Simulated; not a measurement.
Species: the potassium ion K12+. Configuration: [He] 2s2 2p2 3d1 (not the ground configuration).

All-electron calculation, Dirac Kohn-Sham, BLYP, spin-unpolarised, spherical densities, finite nucleus; open shells are shared between the two j in proportion to 2j + 1; Fermi nuclear charge, rms radius 3.4349 fm. Program: a radial shooting solver on a logarithmic mesh with Libxc functionals.

Energy parts (Ry):
total: -988.99380
kinetic: 997.36595
electron-nucleus: -2115.89560
Hartree: 170.18035
exchange-correlation: -40.64450

Orbitals (lengths in bohr, moments of r in powers of bohr):
orbital	occ.	eigenvalue (Ry)	<1/r>	<r^2>	<r>
1s1/2	2	-297.9122	18.77	0.008742	0.08068
2s1/2	2	-55.95555	4.187	0.1479	0.3549
2p1/2	0.666667	-52.12777	4.129	0.1156	0.3083
2p3/2	1.33333	-51.85051	4.092	0.1169	0.3102
3d3/2	0.4	-18.52728	1.554	0.6678	0.7605
3d5/2	0.6	-18.51295	1.552	0.6692	0.7614

The highest occupied level is 3d5/2 at -251.88 eV. Summed over all electrons, <r^2> = 1.215 bohr^2, which gives a Langevin (diamagnetic) susceptibility term of -0.962 x 10^-6 cm^3/mol. The density falls to 0.001 e/bohr^3 at r = 1.70 bohr.

Cost: the calculation behind this took 0.05 s of wall time on one thread (processor not recorded).
